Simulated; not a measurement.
A structure relaxed at r2SCAN-D4/def2-SVP, charge 0, singlet:

```xyz
13

Al   -0.150   -1.858   -0.829
S    -0.605   -0.031    0.768
C    -1.007    1.312   -0.384
C     1.089    0.421    1.232
H    -0.275    1.336   -1.205
H    -1.029    2.269    0.157
H    -2.005    1.094   -0.787
H     1.722    0.488    0.335
H     1.079    1.373    1.783
H     1.461   -0.379    1.886
H    -1.628   -2.057   -1.413
H     0.452   -2.937    0.189
H     0.895   -1.030   -1.731
```

Problem. Give its formula, name or SMILES and point group.

Solution. Al(SMe2)H3 (C2H9AlS). Point group Cs (tolerance 0.1 Å).

Problem. Summarise the bond lengths by kind (pairs closer than 1.2 times the sum of covalent radii, bridged metal pairs left out).

Solution. 2 × C–S 1.81 Å; 1 × Al–S 2.47 Å; 6 × C–H 1.10 Å; 3 × Al–H 1.60 to 1.61 Å.

Time and hardware: the r2SCAN-D4/def2-SVP relaxation behind this (13 atoms in its input) needed 22 s on 4 threads of Arm Neoverse V1. The host was shared, and the program was a development build.
